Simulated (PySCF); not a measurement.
**Rn: excitation energy**

Rn [Rn] (1S) → Rn [Xe] 4f14 5d10 6s2 6p5 6d1 (high-spin determinant), as a difference of total energies. All numbers are calculated (PySCF 2.14, scalar relativity by spin-free X2C-1e, in aug-cc-pVQZ-DK3 (10s9p7d4f2g, 118 functions)). Correlated levels: valence: [Xe] 4f14 5d10 frozen. The calculations carry no spin-orbit coupling.

```json
{"method": "UHF", "excitation energy (eV)": "9.466"}
{"method": "MP2 (valence)", "excitation energy (eV)": "9.977"}
{"method": "SCS-MP2 (valence)", "excitation energy (eV)": "10.026"}
{"method": "CCSD (valence)", "excitation energy (eV)": "9.909"}
{"method": "CCSD(T) (valence)", "excitation energy (eV)": "9.921"}
```

Task: How much does correlation contribute at CCSD(T) (valence)?

Result: 9.921 − (9.466) = 0.455 eV, measured against UHF.

A first-order spin-orbit estimate (lowest level to lowest level, LS coupling) adds -1.007 eV.

The promoted electron is Rydberg-like, and one or two diffuse shells describe it only roughly, which tends to raise the upper state.

One determinant can mix LS terms or lose the atom's symmetry, so its energy needn't be that of a pure term.
